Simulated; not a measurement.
Species: dichloro(dimethoxy)germane, C2H6Cl2GeO2 (charge 0, singlet). SMILES: C[O][Ge]([Cl])([Cl])[O]C
Structure (B3LYP-D3(BJ)/def2-TZVP minimum search):
```xyz
13

C      2.0641     0.4821     1.6698
O      1.0371    -0.4366     1.2873
Ge    -0.0033    -0.0497    -0.0784
Cl     1.1444     0.3924    -1.8277
Cl    -1.2355    -1.7754    -0.3543
O     -0.9744     1.3885     0.2146
C     -1.9414     1.3800     1.2681
H      1.6539     1.4657     1.9137
H      2.5429     0.0673     2.5559
H      2.8113     0.5927     0.8804
H     -2.3819     2.3757     1.2985
H     -2.7296     0.6479     1.0769
H     -1.4805     1.1643     2.2356
```

Computed values are from the program. Cores are frozen in the correlated levels unless marked. UHF or UKS for open shells. Spin-orbit coupling is left out. Frozen are the shells of the preceding noble gas and the d and f shells that filled before the atom's block. No relativistic terms. Basis-set limits of correlation are two-point, X^-3; Hartree-Fock from the larger set.

```yaml
atomisation energy De: 1138.1 kcal/mol at CCSD(T)/CBS(def2-TZVPP,def2-QZVPP)
total_energy: -3225.2531 Eh at CCSD(T)/CBS(def2-TZVPP,def2-QZVPP)
dipole_moment: 2.30 D at CCSD(T)/def2-SVPD
T1 diagnostic: 0.011 at CCSD/def2-QZVPP
```
